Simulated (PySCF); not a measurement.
**Computed structure and properties of [Ho(CO)]3+**

System: [Ho(CO)]3+ (singlet in the valence; each metal's 4f electrons, 10 of them, lie in its core potential, out of spins and levels); start: template (C∞v). Method: PySCF 2.14.0, RKS PBE0, Ho lcecp-1-SVP with ECP56, C def2-SVP, O def2-SVP; non-relativistic Hamiltonian with scalar-relativistic core potentials where named; density fitting; no spin-orbit coupling.

Input of the relaxation:

```python
mol = gto.M(atom='''
Ho     0.00000     0.00000    -0.43643
C      0.00000     0.00000     1.91417
O      0.00000     0.00000     3.06417''',
    basis={'Ho': 'lcecp-1-SVP', 'C': 'def2-SVP', 'O': 'def2-SVP'},
    ecp={'Ho': 'lcecp-1-SVP'},
    charge=3, spin=0)
mf = dft.RKS(mol, xc='PBE0')
mf.grids.atom_grid = (50, 194)  # f atoms: unpruned, at least (60, 302)
mf = mf.density_fit()  # fitting sets: Ho AutoAux, C def2-universal-JKFIT, O def2-universal-JKFIT
mf.conv_tol = 1e-08; mf.max_cycle = 55
mf.kernel(dm0)  # dm0: converged density of the start geometry
# quasi-Newton relaxation in Cartesian coordinates to a largest gradient under 0.00045 Eh/bohr, steps kept in the point group
```

Run from Python with OMP_NUM_THREADS=2; the lines above give its settings. Where DIIS fails, smearing, a level shift and second-order steps follow.
It took 8.6 s on 2 threads of Arm Neoverse V1 (shared host), from the converged density of the start.

Course of the relaxation:

```json
{"step": "0", "energy above end (eV)": "0.2478", "largest force component within the symmetry (eV/Å)": "6.659"}
{"step": "1", "energy above end (eV)": "0.1072", "largest force component within the symmetry (eV/Å)": "2.624"}
{"step": "2", "energy above end (eV)": "0.0625", "largest force component within the symmetry (eV/Å)": "1.448"}
{"step": "3", "energy above end (eV)": "0.0261", "largest force component within the symmetry (eV/Å)": "0.734"}
{"step": "4", "energy above end (eV)": "0.0024", "largest force component within the symmetry (eV/Å)": "0.181"}
{"step": "5", "energy above end (eV)": "0.0000", "largest force component within the symmetry (eV/Å)": "0.025"}
{"step": "6", "energy above end (eV)": "0.0000", "largest force component within the symmetry (eV/Å)": "0.001"}
```

Relaxed geometry (C∞v):

```xyz
3

Ho    0.0000    0.0000   -0.5494
C     0.0000    0.0000    1.9903
O     0.0000    0.0000    3.1011
```

```csv
contact,Å
Ho1–C2 (CO),2.540
```

On the finer grid (75, 302):

The HOMO is -29.04 eV and the LUMO is -21.52 eV. The dipole about the centre of mass is 1.50 D. The set of Mulliken populations of Ho1 outside the core potential is s 2.09, p 6.05, d 0.22, f 0.01 and the D3(BJ) dispersion energy (not in the energies) is -0.063 eV.

```
atom  Mulliken (e)  Löwdin (e)  spin (e)
 Ho1          2.63        2.46      0.00
  C2          0.06        0.15      0.00
  O3          0.30        0.39      0.00
```

The 4f levels lie in the core potential and are missing. Their spin isn't counted.

On the grid (50, 194), as all that follows. Harmonic modes: a minimum; lowest 267 cm⁻¹ (negative: unstable), highest 2416 cm⁻¹, zero-point energy 0.200 eV.

Taking off one CO (charge 0, singlet; the rest: singlet) in vacuum, both parts rigid, costs 3.02 eV; the small basis without counterpoise inflates it. Parting with an electron moved from the ligand to the metal can be far cheaper, even downhill.

Rigid scan of CO along the line from its metal:

```tsv
distance to C2 (Å)	energy (eV)
2.24	0.428
2.34	0.167
2.44	0.037
2.54	0.000
2.64	0.029
2.74	0.102
2.94	0.325
```

One start shape was tried, so this needn't be the lowest isomer.

An lcecp potential fixes the number of 4f electrons, so in runs with it no electron can move into or out of that shell.
